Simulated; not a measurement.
The numbers below are computed, except where a source is named.
Q: Valence configurations of Ac+ (all share [Rn]). Code: a radial shooting solver on a logarithmic mesh with Libxc functionals. Model: scalar-relativistic Kohn-Sham, PBE, spin-unpolarised, spherical densities, point nucleus. Order these by energy: 6d1 7s1; 5f1 7s1; 5f2; 7s2; 5f1 6d1; 6d0.5 7s1 7p0.5; 6d1.5 7p0.5; 6d0.5 7s1.5; 7s1 7p1; 6d1 7p1.

A: From the lowest, in eV above it: 7s2 0.000; 6d0.5 7s1.5 0.546; 6d1 7s1 1.136; 6d0.5 7s1 7p0.5 2.368; 6d1.5 7p0.5 3.492; 5f1 7s1 3.537; 7s1 7p1 3.758; 6d1 7p1 4.696; 5f1 6d1 5.104; 5f2 8.395. NIST lists [Rn] 7s2 as the ground configuration; this level of theory agrees among the configurations tried. The energies are those of spherical spin-averaged densities, not of single terms.

Run times: 10 timed runs behind this took 0.19 to 0.25 s of wall time each (median 0.21 s), on one thread (processor not recorded).
